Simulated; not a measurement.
Results of a calculation; reference values are marked as such.
All-electron atom: the rhodium ion Rh36+ in 2s2 2p5 3p2 (not the ground configuration). Level of theory: scalar-relativistic Kohn-Sham, MS2 meta-GGA, spin-polarised, spherical densities, finite nucleus; open shells are filled with parallel spins first (spin-orbit coupling, left out, can overturn this in heavy ions); meta-GGA in the generalised Kohn-Sham scheme; Fermi nuclear charge, rms radius 4.4945 fm (a radial shooting solver on a logarithmic mesh with Libxc functionals).

Normalised radial functions P(r) = r R(r), r in bohr:

r           2s up   2p up  3p down
0.001717   0.3907  0.0105   0.0058
0.001905   0.4272  0.0127   0.0069
0.002131   0.4697  0.0155   0.0085
0.002365   0.5125  0.0186   0.0102
0.002645   0.5620  0.0228   0.0125
0.002935   0.6114  0.0274   0.0150
0.003283   0.6683  0.0335   0.0183
0.003642   0.7244  0.0403   0.0221
0.004074   0.7884  0.0493   0.0269
0.004521   0.8509  0.0593   0.0324
0.005056   0.9210  0.0723   0.0395
0.00561    0.9883  0.0869   0.0475
0.006275   1.0623  0.1059   0.0579
0.006963   1.1316  0.1270   0.0694
0.007788   1.2054  0.1543   0.0843
0.008642   1.2718  0.1846   0.1008
0.009666   1.3389  0.2236   0.1220
0.01073    1.3948  0.2665   0.1453
0.012      1.4453  0.3212   0.1749
0.01331    1.4801  0.3809   0.2072
0.01489    1.5006  0.4563   0.2479
0.01652    1.4999  0.5378   0.2917
0.01848    1.4733  0.6392   0.3459
0.0205     1.4201  0.7472   0.4033
0.02293    1.3272  0.8793   0.4729
0.02545    1.2035  1.0173   0.5449
0.02846    1.0261  1.1824   0.6299
0.03158    0.8175  1.3504   0.7147
0.03533    0.5445  1.5454   0.8108
0.0392     0.2470  1.7367   0.9017
0.04384   -0.1169  1.9493   0.9976
0.04865   -0.4884  2.1473   1.0799
0.05441   -0.9132  2.3531   1.1548
0.06038   -1.3168  2.5287   1.2041
0.06753   -1.7418  2.6903   1.2262
0.07494   -2.1071  2.8045   1.2088
0.08382   -2.4447  2.8773   1.1396
0.093     -2.6857  2.8890   1.0206
0.104     -2.8473  2.8342   0.8270
0.1154    -2.8939  2.7177   0.5841
0.1291    -2.8274  2.5235   0.2581
0.1433    -2.6619  2.2866  -0.0949
0.1602    -2.3883  1.9845  -0.5102
0.1778    -2.0690  1.6777  -0.9044
0.1989    -1.6870  1.3404  -1.3060
0.2207    -1.3280  1.0406  -1.6263
0.2468    -0.9680  0.7510  -1.8806
0.2739    -0.6801  0.5249  -2.0057
0.3063    -0.4330  0.3338  -2.0066
0.3399    -0.2649  0.2047  -1.8869
0.3802    -0.1432  0.1114  -1.6510
0.4218    -0.0739  0.0581  -1.3667
0.4718    -0.0325  0.0259  -1.0354
0.5236    -0.0136  0.0110  -0.7431
0.5856    -0.0047  0.0039  -0.4766
0.6498    -0.0015  0.0013  -0.2890
0.7268    -0.0004  0.0003  -0.1519
0.8064    -0.0001  0.0001  -0.0751
0.902     0.0000  0.0000  -0.0309
1.001     0.0000  0.0000  -0.0119

2s up: eigenvalue -5766.5 eV, 1 radial node at r = 0.0424 bohr, <r> = 0.134 bohr, 90 % of the charge inside 0.206 bohr. 2p up: eigenvalue -5512.6 eV, 0 radial nodes, <r> = 0.115 bohr, 90 % of the charge inside 0.186 bohr. 3p down (empty): eigenvalue -2222.2 eV, 1 radial node at r = 0.139 bohr, <r> = 0.307 bohr, 90 % of the charge inside 0.453 bohr.

The calculation behind this took 0.09 s (wall time) on one thread (processor not recorded).
